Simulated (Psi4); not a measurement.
C2H5AlBrF, singlet, geometry from GFN2-xTB (such geometries of metal compounds can be far from the true shape).

Input for Psi4:
```
memory 2 GB

molecule mol {
0 1
Al   -0.259502   -0.472221   -0.150716
F    -0.588376   -1.897293    0.613152
Br    0.840384    1.086016    1.056840
C    -0.832906   -0.209644   -2.040608
C    -1.526174   -1.473471   -2.567287
H     0.023365    0.037898   -2.679910
H    -1.510608    0.648345   -2.129480
H    -2.399003   -1.716801   -1.962421
H    -0.852003   -2.328416   -2.530916
H    -1.851793   -1.338400   -3.598374
}

set {
  basis def2-sv(p)
  reference rhf
}

energy('scf')
print_variables()
```

Q: What does this run give for the nuclear repulsion energy, number of basis functions, dipole moment, total energy?

A: 
| Property | Value |
|---|---|
| nuclear repulsion energy | 372.6465 Eh |
| number of basis functions | 102 |
| dipole moment | 2.19 D |
| total energy | -2992.0338 Eh |
